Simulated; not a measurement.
Species: In. Configuration: [Kr] 4d10 5s1.75 5p1 6s0.25 (fractional occupations, a model configuration). Calculated with a radial shooting solver on a logarithmic mesh with Libxc functionals: Dirac Kohn-Sham, BLYP, spin-unpolarised, spherical densities, point nucleus; open shells fill j = l - 1/2 first.

Normalised radial functions P(r) = r R(r) (large component), r in bohr:

```
   r/bohr * 4p3/2, o 4d3/2, + 6s1/2 (the largest magnitude, 1.19, reaches the edge; | marks zero, & curves that meet)
  0.00448                             &
 0.006219                             &
 0.008633                             &*
  0.01198                             &*
  0.01664                             & *
  0.02309                             &   *
  0.03206                             +o    *
   0.0445                             +o      *
  0.06178                            +|  o      *
  0.08576                            +|    o   *
    0.119                            +|  *    o
   0.1653                       *     +          o
   0.2294               *             |+         o
   0.3185                 *           |+     o
   0.4421                         o  +|  *
   0.6137             o             + |                    *
    0.852       o                    +|                          *
    1.173        o                    |+                  *
    1.629               o             |  +     *
    2.261                      o      | *+
    3.139                           o &
    4.357                         +  o*
    6.048                      +      &
    8.396                     +       &
    11.66                       +     &
    16.18                          +  &
    22.46                            +&
    31.18                             &
```

4p3/2: eigenvalue -76.939 eV, 2 radial nodes at r = 0.134, 0.422 bohr, <r> = 0.931 bohr, 90 % of the charge inside 1.37 bohr. 4d3/2: eigenvalue -20.073 eV, 1 radial node at r = 0.399 bohr, <r> = 1.17 bohr, 90 % of the charge inside 1.85 bohr. 6s1/2: eigenvalue -0.768 eV, 5 radial nodes at r = 0.0372, 0.148, 0.400, 1.01, 3.19 bohr, <r> = 9.34 bohr, 90 % of the charge inside 14.1 bohr.

The run behind this took 0.14 s of wall time on one thread (processor not recorded).
